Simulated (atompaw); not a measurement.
copper: PAW (atompaw) pseudisation with PBE, scalar-relativistic reference atom.

atompaw 4.2.0.5 was run on this input:

```
Cu 29
GGA-PBE scalarrelativistic loggrid 1500 logderivrange -10 5 376
4 4 3 0 0 0
4 0 0.75
4 1 0.25
0 0 0
c
c
v
v
c
v
v
v
2
1.20 1.10 1.10 0.65
n
n
y
0.45
n
custom polynom2 7 10 vanderbiltortho besselshape
3 0 troulliermartins
1.05
1.20
0.85
1.20
1.20
1.20
PWSCFOUT
UPFDX 0.0125d0 UPFXMIN -7.d0 UPFZMESH 29.d0
END
```

Command:

```bash
atompaw < Cu.input > Cu.log
```

Resulting log (summary file):

```
Completed calculations for Cu (AE)

 Exchange-correlation type: GGA, Perdew-Burke-Ernzerhof

 Radial integration grid is logarithmic
 r0 =   2.8831811E-04 h =   8.3612251E-03   n =      1500 rmax =   8.0000000E+01

 Scalar relativistic calculation

 AEatom converged in  38 iterations
   nz     =  29.00
   delta  =       3.433448833123E-16

 All Electron Orbital energies:
  n  l      occupancy      energy
  1  0      2.0000000E+00 -6.5059312E+02
  2  0      2.0000000E+00 -7.8131649E+01
  3  0      2.0000000E+00 -8.4747140E+00
  4  0      7.5000000E-01 -3.7044557E-01
  2  1      6.0000000E+00 -6.7437988E+01
  3  1      6.0000000E+00 -5.3469560E+00
  4  1      2.5000000E-01 -7.5120973E-02
  3  2      1.0000000E+01 -4.1442292E-01

 Total energy
   Total                    :    -3309.62569630996541

 ---
 Completed calculations for Cu (SC)

 Exchange-correlation type: GGA, Perdew-Burke-Ernzerhof

 Radial integration grid is logarithmic
 r0 =   2.8831811E-04 h =   8.3612251E-03   n =      1500 rmax =   8.0000000E+01

 Scalar relativistic calculation

 SCatom converged in   3 iterations
   nz     =  29.00
   delta  =       9.388732962590E-17

 Valence Electron Orbital energies:
  n  l      occupancy      energy
   3  0      2.0000000E+00 -8.4747140E+00
   4  0      7.5000000E-01 -3.7044557E-01
   3  1      6.0000000E+00 -5.3469560E+00
   4  1      2.5000000E-01 -7.5120973E-02
   3  2      1.0000000E+01 -4.1442292E-01

 Total energy
   Total                    :    -3309.62569630412827
   Valence                  :     -486.53890214506811

 PAW parameters:
       lmax =            2
         rc =    1.2025634968637653
        irc =          998
   rc_shape =    1.1060801473847910
    rc_vloc =    1.1060801473847910
    rc_core =   0.65304085651930799
   Vloc: Norm-conserving Troullier-Martins with l= 3;e=   0.0000E+00
   Projector type: improved polynomial pseudization + Vanderbilt ortho.
   Bessel compensation charge shape zeroed at   1.1061E+00

 Number of basis functions     6
 No.   n  nodes  l      Energy         Cp coeff         Occ
  1    3    2    0   -0.8474714E+01  0.3319174E+00  0.2000000E+01
  2    4    3    0   -0.3704456E+00  0.1085549E+02  0.7500000E+00
  3    3    1    1   -0.5346956E+01 -0.3258215E+00  0.6000000E+01
  4    4    2    1   -0.7512097E-01  0.1879683E+03  0.2500000E+00
  5    3    0    2   -0.4144229E+00 -0.4744043E+02  0.1000000E+02
  6  999    1    2    0.4500000E+00 -0.1002651E+02  0.0000000E+00

 Eigenvalues of overlap operator (in the basis of projectors):
    1        1.20631622E+00
    2        1.60379097E+00
    3        1.74708514E+00
    4        2.12386626E+02
    5        9.93490558E+04
    6        3.93739034E+08

 Orbital leakage outside PAW augmentation regions
   orb  is_core?  %out_of_sphere
   1 0    T           0.00
   2 0    T           0.00
   3 0    F           5.21
   4 0    F          96.78
   2 1    T           0.00
   3 1    F           8.45
   4 1    F          99.24
   3 2    F          29.24

 Summary of PAW energies
   Total valence energy     :   -486.54245338447924
   Smooth energy            :    125.65427172876574
   One center               :   -612.19672511324495
   Smooth kinetic           :     96.02940515469933
   Vloc energy              :    -19.05686415718253
   Smooth exch-corr         :    -15.95976155398856
   One-center xc            :   -119.07609497012587
```

The run took about 6.6 s on one core of a shared server CPU.
